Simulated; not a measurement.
Reaction (formal exchange of groups at the Si–Cl bond): `S[SiH2]Cl` + `ClC[SiH2][GeH3]` → `S[SiH2][SiH2][GeH3]` + `ClCCl`

Isolated molecules relaxed with PBE0-D4/def2-TZVP; ΔE leaves out vibrations. CCSD(T)/CBS is the MP2 limit (def2-TZVPP, def2-QZVPP) plus CCSD(T) − MP2 in def2-TZVPP, frozen cores. This one scheme is used for every species. Functionals use def2-TZVPP. For Ge outer-core shells are correlated without core-valence functions, which leaves a few kJ/mol of doubt a bond. Scalar relativity is left out up to krypton. One conformer a species, not always the lowest.

```tsv
level	ΔE (kJ/mol)
PBE-D4	132.6
HF/def2-QZVPP	169.2
```

(1) What does CCSD(T)/CBS give? (An estimate is asked.)

Largest T1 diagnostic among the species: 0.012.

## Answers

(1) Computed: +153.4 kJ/mol. The listed levels differ from it by -20.8, 15.8 kJ/mol.

In def2-TZVPP, CCSD(T) changes the Hartree–Fock value by −16.9 kJ/mol (the triples alone add −3.3 kJ/mol) and MP2 changes it by −7.4 kJ/mol. From PBE to PBE0 (25 % exact exchange), in def2-TZVPP and without D4, ΔE moves by +8.6 kJ/mol.

CCSD(T)/CBS has its own doubt, a few kJ/mol and more with outer-core shells, so smaller differences from it don't rank the levels.

Wall-clock times of runs on species here (5 to 12 atoms): PBE-D4/def2-TZVPP single point (4 runs), 1.3 to 3.1 s each; CCSD(T)/def2-TZVPP single point (4 runs), 3.8 s to 4.2 min each. They ran on 2 to 4 threads of various Arm Neoverse processors (where recorded). Some hosts were shared, and the program was a development build.
